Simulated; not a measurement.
PBE against PBE0 for [Zr(OH)3]+ (SMILES [OH][Zr+]([OH])[OH]). Each level is taken at its own relaxed geometries (where no basis is named, def2-TZVP with def2 ECPs; DFT functionals carry a dispersion term only where D3 is named).

The structure compared is the lowest at PBE0 among those that both levels reach and that pass the checks made (modes over 15 cm⁻¹, clear bonding, no singlet with degenerate open orbitals and, where defined, T1 under 0.022 for singlets or 0.03 for open shells and <S²> within 0.1 of the pure value). Its geometry at PBE:

```xyz
7

Zr    -0.1994    -0.5899    -0.3670
O      1.6518    -0.3514    -0.6054
H      2.5708    -0.0394    -0.5867
O     -0.6098    -0.8646     1.4488
H     -0.7308    -0.7864     2.4086
O     -1.1565     0.8772    -1.0542
H     -1.5259     1.7545    -1.2441
```
Charge +1, spin multiplicity 1.

```json
[
 {"quantity": "mean O–H bond of the singlet (Å)", "PBE": "0.971", "r2SCAN": "0.962", "B3LYP (VWN5)": "0.963", "PBE0": "?"},
 {"quantity": "mean O–Zr bond of the singlet (Å)", "PBE": "1.882", "r2SCAN": "1.874", "B3LYP (VWN5)": "1.882", "PBE0": "?"},
 {"quantity": "highest mode of the singlet (cm⁻¹)", "PBE": "3764", "r2SCAN": "3859", "B3LYP (VWN5)": "3852", "PBE0": "?"},
 {"quantity": "harmonic zero-point energy of the singlet (kcal/mol)", "PBE": "23.39", "r2SCAN": "24.03", "B3LYP (VWN5)": "24.10", "PBE0": "?"}
]
```

Q: Estimate the withheld PBE0 values from the levels shown.

A: 
- mean O–H bond of the singlet (Å), PBE0: 0.960
- mean O–Zr bond of the singlet (Å), PBE0: 1.868
- highest mode of the singlet (cm⁻¹), PBE0: 3912
- harmonic zero-point energy of the singlet (kcal/mol), PBE0: 24.41

PBE − PBE0: mean O–H bond of the singlet (Å) +0.011; mean O–Zr bond of the singlet (Å) +0.014; highest mode of the singlet (cm⁻¹) -147; harmonic zero-point energy of the singlet (kcal/mol) -1.02.

Singlets are unrestricted at PBE, r2SCAN, B3LYP (VWN5), PBE0. Only some starts were tried; other isomers or loose complexes may lie lower. Multiplicity 3 is left out (unconverged or unlike at the two levels, or too high above the lowest end found). Modes are matched by rank, not by symmetry. 

PBE0 is itself an approximate functional, so these are differences between two approximations. Differences are taken before rounding.
Like structures have the same bonds, angles within 12° and torsions within 30°; open shells and d-metal species must also agree within 0.045 Å and 12 % in the top mode, and such a diatomic may not be both longer by over 0.015 Å and stiffer by over 3 % at one level, to screen out the grossest mismatches of electronic state.
Spin–orbit coupling is left out, which matters for heavy atoms.
Bonds are judged by distance (1.2 times the sum of covalent radii, 1.32 for bridging hydrogen, 1.5 where pieces are held stiffly; atoms across a flat four-ring of two O, N, S or halogen bridges, and doubly bridged s-block atoms, are not joined).
